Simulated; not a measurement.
Basis-set extrapolation for `[F][Al]1[NH]C[S]1` (PBE0-D4/def2-TZVP geometry, frozen core, the Gaussian-basis code of the program). Multiplicity 1, RHF reference.

```
                      def2-TZVPP   def2-QZVPP
                 HF  -833.186763  -833.214338
    MP2 correlation    -0.868240    -0.940206
CCSD(T) correlation    -0.930970      not run
```

Energies in hartree. Use E(X) = E(∞) + A·exp(−7.88·√X) for Hartree–Fock and E(X) = E(∞) + B·X^(−2.97) for correlation, with X = 3 and 4, and add CCSD(T) minus MP2 of the smaller set to the MP2 limit.

Task: What is the CCSD(T) energy at the basis-set limit?

Result: HF limit: -833.214338 + (-0.027575) × 0.13774 = -833.21814. MP2 limit: -0.940206 + (-0.071966) × 0.74074 = -0.99351. Higher-order term: -0.930970 − (-0.868240) = -0.06273. Total: -834.27438 hartree, 4.26 eV below CCSD(T)/def2-TZVPP.

Wall times of runs on this molecule (8 atoms): PBE0-D4/def2-TZVPP single point, 4 s; PBE0-D4/def2-TZVP vibrational analysis, 2.7 min. They ran on 2 threads of Arm Neoverse V2. The hosts were shared, and the program was a development build.
